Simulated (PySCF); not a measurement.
Compound: CH₁₃NOSi₅.
SMILES with atom numbers: `[CH3:1][SiH2:2][Si@H:3]1[O:4][SiH2:5][SiH2:6][N:7]1[SiH3:8]`

Cartesian coordinates in Å at the GFN2-xTB level; atoms count from 1:
```
atom  x, y, z in Å
C1     2.966   -1.490    0.173
Si2    2.150    0.193   -0.169
Si3    0.175    0.355    0.986
O4    -0.127    1.951    1.177
Si5   -1.447    2.756    0.634
Si6   -2.439    0.952   -0.379
N7    -1.213   -0.218    0.075
Si8   -1.354   -1.883   -0.392
H9     2.331   -2.311   -0.151
H10    3.914   -1.585   -0.347
H11    3.162   -1.629    1.233
H12    2.034    0.324   -1.639
H13    3.136    1.225    0.209
H14    0.032   -0.195    2.344
H15   -2.055    3.335    1.836
H16   -0.885    3.828   -0.193
H17   -3.727    0.467    0.140
H18   -2.523    0.936   -1.849
H19   -0.297   -2.606    0.317
H20   -2.673   -2.386   -0.008
H21   -1.169   -2.002   -1.842
```

Definitions: NICS(0) = −σiso at the ring centroid; NICS(1) = −σiso and NICS(1)zz = −σzz at ±1 Å along the ring normal z. Level: GIAO PBE0/pcSseg-1 (PySCF, non-relativistic, gas phase) on the GFN2-xTB geometry, one conformer.

Ring bond lengths (Å), with Mayer bond orders in brackets: Si3–O4 1.635 (0.92), O4–Si5 1.638 (0.90), Si5–Si6 2.294 (0.95), Si6–N7 1.754 (0.89), N7–Si3 1.756 (0.84).

Problem. Give the NICS values of each ring in ppm.

Solution. 
```json
{"ring": "Si3–O4–Si5–Si6–N7", "type": "5-membered ring with N, O and 3 Si; formal bonds all single", "NICS(0)": "-5.6", "NICS(1), two faces": "-2.5 / -2.1", "NICS(1)zz, two faces": "-1.8 / -2.1", "rms pucker (Å)": "0.01", "centre to ring atoms, mean (Å)": "1.54"}
```

Problem. What do they say, and how far can they be read as aromaticity?

Solution. 
- Si3–O4–Si5–Si6–N7: mean NICS(1)zz -1.9 ppm, near zero. Si3, Si5, Si6 have four or more neighbours, and the NICS criterion for π rings isn't applied.

Problem. At the second NICS(1) probe listed for ring Si3–O4–Si5–Si6–N7, 1 Å off the ring, what do the in-plane components average?

Solution. The isotropic value is a third of the trace: (3 × -2.1 − (-2.1))/2 = -2.1 ppm.

Problem. How shielded are the nuclei of the rings and their hydrogens (means over atoms taken as equivalent)?

Solution. 
| atoms | environment | σ isotropic (ppm) | principal values of the symmetric part, first atom (ppm) |
| --- | --- | --- | --- |
| Si3 | oxygen-bound silicon | 342.3 | 310.4, 347.0, 369.4 |
| O4 | siloxane oxygen | 288.7 | 200.2, 291.3, 374.5 |
| Si5 | oxygen-bound silicon | 369.6 | 305.2, 342.8, 460.7 |
| Si6 | SiH2 silicon | 402.9 | 359.0, 370.6, 479.0 |
| N7 | nitrogen bridging silicon atoms | 254.3 | 238.3, 248.6, 276.0 |
| H14 | Si–H hydrogen | 25.99 | 23.1, 23.4, 31.4 |
| H15 | Si–H hydrogen | 26.13 | 22.5, 24.0, 31.9 |
| H16 | Si–H hydrogen | 26.14 | 22.4, 24.3, 31.7 |
| H17 | Si–H hydrogen | 26.84 | 23.1, 24.6, 32.8 |
| H18 | Si–H hydrogen | 26.82 | 23.1, 24.7, 32.7 |

Run time: the PBE0/pcSseg-1 NMR shielding run behind this (21 atoms in its input) needed 73 s on one thread of Arm Neoverse V1, with a peak memory of 1 GiB. The host was shared with other jobs, which can slow a run.
